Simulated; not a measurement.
The numbers below are computed, except where a source is named.
Pa5+, configuration [Rn] (the NIST ground configuration).

Code: a radial shooting solver on a logarithmic mesh with Libxc functionals. Model: Dirac Kohn-Sham, PBE, spin-unpolarised, spherical densities, point nucleus.

Energy parts (hartree):
total: -27297.8840
kinetic: 33306.7872
electron-nucleus: -70163.9670
Hartree: 10026.5358
exchange-correlation: -467.2401

Orbitals (lengths in bohr, moments of r in powers of bohr; <r^-3> diverges for s and p1/2; r(90%) holds 90 % of the orbital's charge):
orbital  occ.  eigenvalue (hartree)  <r^-3>      <r>  r(90%)
1s1/2       2             -4147.119       -  0.01386  0.0256
2s1/2       2             -772.9151       -  0.05744  0.0908
2p1/2       2             -744.8977       -  0.04660  0.0788
2p3/2       4             -611.5908   33950  0.05670  0.0922
3s1/2       2             -195.8856       -   0.1495   0.221
3p1/2       2             -183.2018       -   0.1406   0.213
3p3/2       4             -152.5753    8381   0.1588   0.238
3d3/2       4             -132.4945    1489   0.1370   0.213
3d5/2       6             -126.2494    1153   0.1424   0.220
4s1/2       2             -51.06101       -   0.3256   0.466
4p1/2       2             -45.37473       -   0.3242   0.470
4p3/2       4             -37.43366    2196   0.3605   0.521
4d3/2       4             -28.37848   364.9   0.3578   0.530
4d5/2       6             -26.91447   275.2   0.3688   0.546
4f5/2       6             -15.02943   67.29   0.3595   0.559
4f7/2       8             -14.65186   63.07   0.3650   0.566
5s1/2       2             -12.81498       -   0.6815   0.962
5p1/2       2             -10.62879       -   0.7100    1.01
5p3/2       4              -8.77015   513.0   0.7878    1.12
5d3/2       4              -5.56680   70.45   0.8830    1.28
5d5/2       6              -5.28870   52.55   0.9100    1.32
6s1/2       2              -3.50997       -    1.454    2.05
6p1/2       2              -2.83780       -    1.591    2.25
6p3/2       4              -2.47350   100.2    1.763    2.49

The highest occupied level is 6p3/2 at -67.307 eV. Summed over all electrons, <r^2> = 43.54 bohr^2, which gives a Langevin (diamagnetic) susceptibility term of -34.5 x 10^-6 cm^3/mol. The density falls to 0.001 e/bohr^3 at r = 3.34 bohr.

The calculation behind this took 0.24 s (wall time) on one thread (processor not recorded).
